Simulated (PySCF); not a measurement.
## Indirect couplings

Bonds (- single, = double, # triple, : aromatic): C1=C2 1.342 Å, C2-C3 1.452 Å, C3=C4 1.354 Å, C4-B5 1.542 Å, B5-F6 1.328 Å, B5-F7 1.323 Å. C1 carries H8, H9; C2 carries H10; C3 carries H11; C4 carries H12. Stereochemistry as in C=C/C=C\B(F)F. H9 is cis to C3; H8 is trans to C3.

Indirect spin–spin couplings were computed at B3LYP/pcJ-1 (spin–dipole term only in couplings to heteroatoms) (PySCF 2.14) on a PBE0-D3(BJ)/def2-SVP structure, for the isolated molecule, without vibrational or relativistic corrections. Couplings are averaged over pairs made equivalent by symmetry, fast rotation or ring inversion, so a value needn't be that of the named pair in this geometry, while other rotamers aren't included; one pair stands for each set, and the list holds a selection of those of at least 0.8 Hz over up to four bonds.

Isotopes: 13C, 1H, 11B, 19F.

```
    pair  bonds  J (Hz)
  C1, C2      1    74.5
  C1, H8      1   171.9
  C1, H9      1   165.7
  C2, C3      1       ?
 C2, H10      1   168.0
  C3, C4      1    67.1
 C3, H11      1   158.3
  C4, B5      1   104.6
 C4, H12      1       ?
  B5, F6      1       ?
 C1, H10      2       ?
  C2, H9      2    -2.7
  C3, B5      2     2.6
 C3, H12      2    -5.1
 B5, H12      2     1.4
  C1, C4      3     7.4
 C1, H11      3     6.5
  C2, B5      3       ?
 C4, H10      3     3.6
 B5, H11      3    13.2
 H8, H10      3       ?
H10, H11      3    12.7
 F6, H11      4       ?
 H8, H11      4    -1.1
 H9, H11      4    -0.9
H10, H12      4       ?
```

Estimate the withheld couplings, with signs.

## Answers


- 1J(C2,C3) = 56.3 Hz (bond length 1.452 Å)
- 1J(C4,H12) = 154.0 Hz (bond length 1.095 Å, sp2 carbon)
- 1J(B5,F6) = -127.4 Hz (mean over equivalent pairs that range from -132.5 to -122.2 Hz in this conformer)
- 2J(C1,H10) = 1.0 Hz (angle at C2 120°)
- 3J(C2,B5) = 3.5 Hz (dihedral angle 1°)
- 3J(H8,H10) = 11.3 Hz (dihedral angle 0°)
- 4J(F6,H11) = 4.2 Hz (mean over equivalent pairs that range from 2.5 to 5.9 Hz in this conformer)
- 4J(H10,H12) = -1.4 Hz

The B3LYP/pcJ-1 indirect spin-spin coupling run behind this (12 atoms in its input) took 28 s of wall time on one thread (processor not recorded).
